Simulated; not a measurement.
Gas-phase electronic energies from the program, PBE0-D4/def2-TZVP geometries. CCSD(T)/CBS adds triple-zeta CCSD(T) − MP2 to the extrapolated MP2 energy (def2 sets, frozen cores). DFT in def2-TZVPP. B3LYP here is the variant with VWN-RPA as its local correlation; programs differ in this. def2 core potentials past Kr. For Sn outer-core shells are correlated without core-valence functions, which leaves a few kJ/mol of doubt a bond. One conformer a species, not always the lowest.

Consider the isomerisation: `O=C[SiH2][SnH2][OH]` → `O=C[SiH](O)[SnH3]`.

```tsv
level	ΔE (kJ/mol)	difference from CCSD(T)/CBS
B3LYP-D4	-57.5	-4.9
ωB97X-V	-54.7	-2.1
PBE	-54.3	-1.7
r2SCAN	-60.0	-7.4
PBE0	-59.5	-6.9
B3LYP	-58.9	-6.3
HF/def2-TZVPP	-66.1	-13.5
SCS-MP2/def2-TZVPP	-56.6	-4.0
MP2/def2-QZVPP	-56.0	-3.4
CCSD/CBS(def2)	-55.6	-3.0
CCSD(T)/CBS	-52.6	0
```

Largest T1 diagnostic among the species: 0.015.

From PBE to PBE0 (25 % exact exchange), in def2-TZVPP and without D4, ΔE moves by −5.2 kJ/mol. In def2-TZVPP, CCSD(T) changes the Hartree–Fock value by +9.3 kJ/mol (the triples alone add +3.0 kJ/mol) and MP2 changes it by +7.6 kJ/mol.

CCSD(T)/CBS has its own doubt, a few kJ/mol and more with outer-core shells, so smaller differences from it don't rank the levels.

Wall times of runs on species here (11 atoms): PBE0-D4/def2-TZVPP single point (2 runs), 3.1 to 4 s each; CCSD(T)/def2-TZVPP single point (2 runs), 4.6 to 6.2 min each. They ran on 4 threads of Arm Neoverse V1 or Arm Neoverse V2. The hosts were shared, so the times are rough. The program was a development build.
